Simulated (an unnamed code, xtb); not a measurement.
CH6AlGaSi: which of two structures lies lower

Structure a: a singlet given by its coordinates. Structure b: a singlet given by its coordinates. Both are isolated molecules in the gas phase, relaxed with PBE0-D3(BJ)/def2-SVP.

a (Å):

```yaml
atoms:
  - { symbol: C, position_ang: [-1.3186, -0.2615, 0.5022] }
  - { symbol: Al, position_ang: [-2.8472, -0.0748, -0.7036] }
  - { symbol: Ga, position_ang: [-3.6890, -2.7920, -1.2873] }
  - { symbol: Si, position_ang: [-1.2379, -1.9690, -0.3550] }
  - { symbol: H, position_ang: [-4.1989, -0.9645, -0.3385] }
  - { symbol: H, position_ang: [-2.9634, 0.7567, -2.0514] }
  - { symbol: H, position_ang: [-1.4895, -0.3500, 1.5842] }
  - { symbol: H, position_ang: [-0.4610, 0.3978, 0.3027] }
  - { symbol: H, position_ang: [-1.4977, -3.0623, 0.6504] }
  - { symbol: H, position_ang: [0.0129, -2.2726, -1.1145] }
```

Close contacts (Å): C1–Al2 1.96, C1–Si4 1.91, Al2–Ga3 2.90, Al2–Si4 2.51, Ga3–Si4 2.75, C1–H7 1.10, C1–H8 1.10, Al2–H5 1.66, Al2–H6 1.59, Ga3–H5 2.12, Si4–H9 1.51, Si4–H10 1.49.

b (Å):

```yaml
atoms:
  - { symbol: C, position_ang: [-2.7464, -2.6639, 0.2352] }
  - { symbol: Al, position_ang: [-1.2211, -1.5543, -0.1666] }
  - { symbol: Ga, position_ang: [-3.6739, -2.6374, 2.0543] }
  - { symbol: Si, position_ang: [-1.5378, 0.7318, -1.0164] }
  - { symbol: H, position_ang: [-2.9853, 1.0782, -1.2113] }
  - { symbol: H, position_ang: [-0.8573, 0.9386, -2.3384] }
  - { symbol: H, position_ang: [-0.9680, 1.7585, -0.0797] }
  - { symbol: H, position_ang: [-2.4906, -3.7384, 0.1314] }
  - { symbol: H, position_ang: [-3.5907, -2.4293, -0.4447] }
  - { symbol: H, position_ang: [0.2548, -2.0663, 0.1664] }
```

Close contacts (Å): C1–Al2 1.93, C1–Ga3 2.04, Al2–Si4 2.46, C1–H8 1.11, C1–H9 1.11, Al2–H10 1.60, Si4–H5 1.50, Si4–H6 1.50, Si4–H7 1.50.

Estimate which is lower in electronic energy at CCSD(T)/def2-SVP + ΔMP2/def2-TZVPP, and by roughly how much.

The CCSD(T)/def2-SVP + ΔMP2/def2-TZVPP calculation puts structure b lower, by 0.074 eV.

Level by level:

| level | geometry | E(b) − E(a) (eV) | departure from the last row (eV) | job, with rough time for the two |
| --- | --- | --- | --- | --- |
| PBE0-D3(BJ)/def2-SVP | PBE0-D3(BJ)/def2-SVP | +0.048 | +0.123 | optimisation, 2.1 min |
| HF/def2-SVP | PBE0-D3(BJ)/def2-SVP | −0.573 | −0.498 | part of the CCSD(T) run |
| MP2/def2-SVP | PBE0-D3(BJ)/def2-SVP | −0.234 | −0.160 | part of the CCSD(T) run |
| CCSD(T)/def2-SVP | PBE0-D3(BJ)/def2-SVP | −0.226 | −0.151 | single point |
| CCSD(T)/def2-SVP + ΔMP2/def2-TZVPP | PBE0-D3(BJ)/def2-SVP | −0.074 |  | single point, 42 s |

PBE0-D3(BJ)/def2-SVP puts the two in the other order. The largest departure from CCSD(T)/def2-SVP + ΔMP2/def2-TZVPP is that of HF/def2-SVP, 0.498 eV. Levels run at GFN2-xTB geometries aren't shown. The last row adds to CCSD(T) the change of the MP2 difference between the two basis sets, here +0.151 eV, a large step that makes the value less sure.

With harmonic frequencies from PBE0-D3(BJ)/def2-SVP (ideal gas, rigid rotor, one conformer each, 298.15 K, 1 atm): on the last row, ΔE + ΔZPE = −0.084 eV. A mode under 50 cm⁻¹ makes harmonic enthalpies and free energies unreliable, so none is given.

The correlated steps freeze 20 core orbitals; the filled d shell of Ga is correlated, in a basis made for valence electrons. Codes used: unnamed code; the last row on 2 threads of Arm Neoverse V1 on a shared host.

Run times: 12 timed runs behind this (inputs of 10 atoms), on 2 threads of Arm Neoverse V1. The machines were shared with other jobs. The unnamed code was a development build.
